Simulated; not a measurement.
Results of a calculation; reference values are marked as such.
All-electron atom: At XVI in [Xe] 4f14 5d2 (the NIST ground configuration). Code: a radial shooting solver on a logarithmic mesh with Libxc functionals. Model: non-relativistic Kohn-Sham, LB94 model potential, spin-polarised, spherical densities, point nucleus; open shells are filled with parallel spins first (spin-orbit coupling, left out, can overturn this in heavy ions); relativity is left out, which matters for an element this heavy.

Radial electron density D(r) = 4 pi r^2 rho(r):

r (bohr)  D(r) (e/bohr)   spin D(r)
0.00117           6.230  -0.0000210
0.00134           7.944  -0.0000268
0.001523          9.948  -0.0000335
0.001745          12.57  -0.0000424
0.001999          15.81  -0.0000533
0.00229           19.75  -0.0000665
0.002624          24.50  -0.0000825
0.003006          30.14   -0.000102
0.003444          36.73   -0.000124
0.003946          44.29   -0.000149
0.004521          52.75   -0.000178
0.005179          61.97   -0.000209
0.005934          71.67   -0.000241
0.006798          81.41   -0.000273
0.007726          90.15   -0.000299
0.008852          98.33   -0.000318
0.01014           104.7   -0.000317
0.01162           108.7   -0.000275
0.01331           110.1   -0.000151
0.01525           108.9    0.000135
0.01747           106.1    0.000747
0.02002           103.0     0.00199
0.02293           101.5     0.00444
0.02628           103.6     0.00906
0.0301            110.5      0.0175
0.03449           121.8      0.0322
0.03951           135.6      0.0565
0.04491           147.3      0.0918
0.05145           154.7       0.146
0.05895           154.3       0.218
0.06753           146.7       0.304
0.07737           136.5       0.391
0.08864           130.0       0.453
0.1016            131.7       0.460
0.1164            140.1       0.389
0.1333            147.6       0.246
0.1527            145.2      0.0860
0.175             130.0     0.00598
0.2005            108.5       0.102
0.2297            92.94       0.392
0.261             90.73       0.736
0.2991            98.05       0.971
0.3426            103.4       0.887
0.3925            96.57       0.498
0.4497            77.41      0.0798
0.5152            54.50      0.0292
0.5903            36.88       0.577
0.6763            27.33        1.57
0.7748            22.64        2.53
0.8877            18.41        2.96
1.017             13.01        2.68
1.165             7.492        1.90
1.324             3.584        1.09
1.517             1.267       0.468
1.738            0.3353       0.150
1.991           0.06457      0.0345
2.282          0.008748     0.00550
2.614         0.0008011    0.000580

D(r) has 4 maxima, at r = 0.0133, 0.0549, 0.140, 0.343 bohr, and minima at 0.0229, 0.0923, 0.251 bohr, inside which lie 1.93, 11.41, 30.88 electrons.

The run behind this needed 0.37 s on one thread (processor not recorded).
